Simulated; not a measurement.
All-electron atom: Cn I in [Rn] 5f14 6d10 7s2 (a chosen configuration; the ground configuration is not known). Calculated with a radial shooting solver on a logarithmic mesh with Libxc functionals: non-relativistic Kohn-Sham, PBE, spin-unpolarised, spherical densities, point nucleus; relativity is left out, which matters for an element this heavy.

Normalised radial functions P(r) = r R(r), r in bohr:

```
   r/bohr * 6s, o 6p, + 7s (the largest magnitude, 1.11, reaches the edge; | marks zero, & curves that meet)
 0.002621                             o+ *
 0.003609                             o+ *
 0.004971                             |&  *
   0.0069                             |&  *
 0.009502                             |+o*
  0.01309                             |+*o
  0.01802                             &   o
  0.02482                         *  +|    o
  0.03445                       *   + |    o
  0.04744                        *   +| o
  0.06534                         o   +*
  0.08998                      o      | +    *
   0.1239                         o   | +   *
    0.172                        *  + |     o
   0.2369                  *       +  |         o
   0.3262                           o |+*
   0.4492               o             |    +          *
   0.6186                        o    +  *
    0.852        *              +     |                o
    1.183  *                      +   |                         o
    1.629              *              |    +            o
    2.243                        *    |      o     +
    3.089                            *|o             +
    4.254                             &          +
    5.905                             &    +
    8.132                             & +
     11.2                             &
```

6s: eigenvalue -78.630 eV, 5 radial nodes at r = 0.0170, 0.0623, 0.150, 0.314, 0.645 bohr, <r> = 1.16 bohr, 90 % of the charge inside 1.64 bohr. 6p: eigenvalue -52.569 eV, 4 radial nodes at r = 0.0529, 0.143, 0.313, 0.664 bohr, <r> = 1.26 bohr, 90 % of the charge inside 1.80 bohr. 7s: eigenvalue -4.853 eV, 6 radial nodes at r = 0.0170, 0.0623, 0.150, 0.312, 0.627, 1.39 bohr, <r> = 3.40 bohr, 90 % of the charge inside 5.07 bohr.

Cost: the run behind this took 0.14 s of wall time on one thread (processor not recorded).
